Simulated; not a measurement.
All-electron atom: Pr2+ in [Kr] 4d10 4f3 5s2 5p5 5f1 (not the ground configuration).

Calculated with a radial shooting solver on a logarithmic mesh with Libxc functionals: scalar-relativistic Kohn-Sham, exchange-only PBE, spin-polarised, spherical densities, point nucleus; open shells are filled with parallel spins first (spin-orbit coupling, left out, can overturn this in heavy ions).

Energy parts (Ry):
| part | energy |
|---|---|
| total | -18465.0051 |
| kinetic | 19618.6292 |
| electron-nucleus | -44729.2130 |
| Hartree | 7069.6964 |
| exchange | -424.1177 |

Orbitals (lengths in bohr, moments of r in powers of bohr; <r^-3> diverges for s and p1/2; r(90%) holds 90 % of the orbital's charge):
| orbital | occ. | eigenvalue (Ry) | <r> | r(90%) | <r^-3> | <r^2> |
|---|---|---|---|---|---|---|
| 1s up | 1 | -3075.067 | 0.02409 | 0.0435 | - | 0.0007895 |
| 1s down | 1 | -3075.063 | 0.02409 | 0.0435 | - | 0.0007895 |
| 2s up | 1 | -495.8682 | 0.1031 | 0.159 | - | 0.01253 |
| 2s down | 1 | -495.8658 | 0.1031 | 0.159 | - | 0.01253 |
| 2p up | 3 | -443.8291 | 0.09054 | 0.147 | 8484 | 0.01001 |
| 2p down | 3 | -443.8252 | 0.09054 | 0.147 | 8484 | 0.01001 |
| 3s up | 1 | -108.0581 | 0.2724 | 0.400 | - | 0.08477 |
| 3s down | 1 | -107.9959 | 0.2723 | 0.399 | - | 0.08471 |
| 3p up | 3 | -91.57963 | 0.2705 | 0.405 | 1712 | 0.08481 |
| 3p down | 3 | -91.51714 | 0.2704 | 0.405 | 1714 | 0.08473 |
| 3d up | 5 | -68.44753 | 0.2476 | 0.387 | 234.3 | 0.07220 |
| 3d down | 5 | -68.39834 | 0.2474 | 0.386 | 234.5 | 0.07209 |
| 4s up | 1 | -22.64790 | 0.6229 | 0.895 | - | 0.4378 |
| 4s down | 1 | -22.46727 | 0.6225 | 0.894 | - | 0.4372 |
| 4p up | 3 | -17.26922 | 0.6600 | 0.960 | 369.2 | 0.4954 |
| 4p down | 3 | -17.08577 | 0.6595 | 0.959 | 369.6 | 0.4945 |
| 4d up | 5 | -9.58192 | 0.7283 | 1.10 | 41.37 | 0.6155 |
| 4d down | 5 | -9.39192 | 0.7272 | 1.09 | 41.47 | 0.6136 |
| 4f up | 3 | -1.53513 | 1.083 | 1.88 | 4.502 | 1.538 |
| 4f down | 0 | -1.33903 | 1.103 | 1.93 | 4.468 | 1.613 |
| 5s up | 1 | -4.30936 | 1.483 | 2.12 | - | 2.466 |
| 5s down | 1 | -4.10887 | 1.494 | 2.15 | - | 2.506 |
| 5p up | 3 | -2.97045 | 1.705 | 2.47 | 54.31 | 3.278 |
| 5p down | 2 | -2.79242 | 1.728 | 2.52 | 52.29 | 3.373 |
| 5f up | 1 | -0.45455 | 5.749 | 8.43 | 0.1462 | 37.26 |

The highest occupied level is 5f up at -6.185 eV. The configuration is held as typed, so some empty levels lie below it. Summed over all electrons, <r^2> = 74.91 bohr^2, which gives a Langevin (diamagnetic) susceptibility term of -59.3 x 10^-6 cm^3/mol. The density falls to 0.001 e/bohr^3 at r = 4.06 bohr.

Time and hardware: the calculation behind this took 0.25 s of wall time on one thread of Arm Neoverse V2. The host was shared with other jobs, which can slow a run.
